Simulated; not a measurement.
`[OH][Zr]([OH])([OH])[c]1ccccc1` + `C[SeH]` → `C[Se][Zr]([OH])([OH])[OH]` + `c1ccccc1`  (ligand exchange at a Zr–C bond)

Isolated molecules relaxed with PBE0-D4/def2-TZVP; ΔE leaves out vibrations. CCSD(T)/CBS adds triple-zeta CCSD(T) − MP2 to the extrapolated MP2 energy (def2 sets, frozen cores). DFT in def2-TZVPP. def2 core potentials past Kr. For Se, Zr outer-core shells are correlated without core-valence functions, which leaves a few kJ/mol of doubt a bond. Scalar relativity is left out up to krypton. Each species was taken in one conformer, which may not be the lowest.

`[OH][Zr]([OH])([OH])[c]1ccccc1`:

Z-matrix (Å, degrees):
```
Zr
O 1 1.926
C 1 3.209 2 83.7
O 1 1.922 2 113.2 3 114.0
C 1 3.186 2 127.4 3 -3.6
O 1 1.923 2 113.5 3 -117.0
C 1 2.235 2 105.2 3 -1.6
H 2 0.952 1 161.8 3 -161.1
C 3 1.389 1 157.7 2 -176.5
H 3 1.087 1 83.7 2 3.9
H 4 0.952 1 168.8 2 92.5
C 5 1.388 1 158.9 2 5.7
H 5 1.088 1 83.0 2 -174.7
H 6 0.952 1 167.3 2 -30.9
C 9 1.387 3 119.9 1 0.5
H 9 1.085 3 120.1 1 -179.6
H 12 1.085 5 120.2 1 179.5
H 15 1.084 9 120.1 3 180.0
```

`C[SeH]`:

Z-matrix (Å, degrees):
```
C
Se 1 1.949
H 1 1.088 2 110.6
H 1 1.087 2 110.6 3 -123.3
H 1 1.089 2 106.0 3 118.4
H 2 1.468 1 95.4 3 61.7
```

`C[Se][Zr]([OH])([OH])[OH]`:

```xyz
12

C     0.395    0.455   -2.243
Se    0.389   -1.331   -1.409
Zr   -0.164   -0.430    0.965
O     1.226    0.813    1.441
O    -1.836    0.509    0.886
O    -0.213   -1.969    2.103
H     0.986    1.156   -1.655
H     0.852    0.344   -3.225
H    -0.624    0.819   -2.355
H     2.035    1.105    1.850
H    -2.535    1.155    0.919
H    -0.511   -2.627    2.724
```

`c1ccccc1`:

Cartesian coordinates in Å:
```
C -0.908 -0.314 1.001
C -1.121 -0.762 -0.294
C -0.214 -0.448 -1.296
C 0.908 0.314 -1.001
C 1.121 0.762 0.294
C 0.214 0.448 1.296
H -1.617 -0.559 1.784
H -1.998 -1.358 -0.524
H -0.381 -0.798 -2.308
H 1.617 0.559 -1.784
H 1.998 1.358 0.524
H 0.381 0.798 2.308
```

```
                         species  r2SCANh energy (Eh)
`[OH][Zr]([OH])([OH])[c]1ccccc1`           -506.31369
                        `C[SeH]`          -2442.03211
     `C[Se][Zr]([OH])([OH])[OH]`          -2716.21833
                      `c1ccccc1`           -232.18177
```

Q: Work out ΔE.

A: ΔE = (-2716.21833) + (-232.18177) − (-506.31369) − (-2442.03211) = -0.05430 Eh = -34.1 kcal/mol. CCSD(T)/CBS gives -32.2 kcal/mol.

Largest T1 diagnostic among the species: 0.015.

In def2-TZVPP, CCSD(T) changes the Hartree–Fock value by +2.8 kcal/mol (the triples alone add +0.1 kcal/mol) and MP2 changes it by +2.0 kcal/mol. From BLYP to BHLYP (50 % exact exchange), in def2-TZVPP and without D4, ΔE moves by −1.4 kcal/mol.

Wall-clock times of runs on species here (6 to 18 atoms): PBE0-D4/def2-TZVPP single point (4 runs), 1.5 to 7 s each on 2 to 4 threads, plus one NVIDIA H100 GPU for 2 of the runs; PBE0-D4/def2-TZVP relaxation (4 runs), 9.5 to 88 s each on 2 to 4 threads, plus one NVIDIA H100 GPU for 2 of the runs; CCSD(T)/def2-TZVPP single point (4 runs), 17 s to 3.4 min each on 2 to 4 threads, plus one NVIDIA H100 GPU for 2 of the runs; PBE0-D4/def2-TZVP vibrational analysis (2 runs), 43 s to 3.1 min each on 2 threads, plus one NVIDIA H100 GPU for one of the runs. They ran on AMD EPYC 7R13 or Arm Neoverse V1 (where recorded). Some hosts and some GPUs were shared, so the times are rough. The program was a development build.
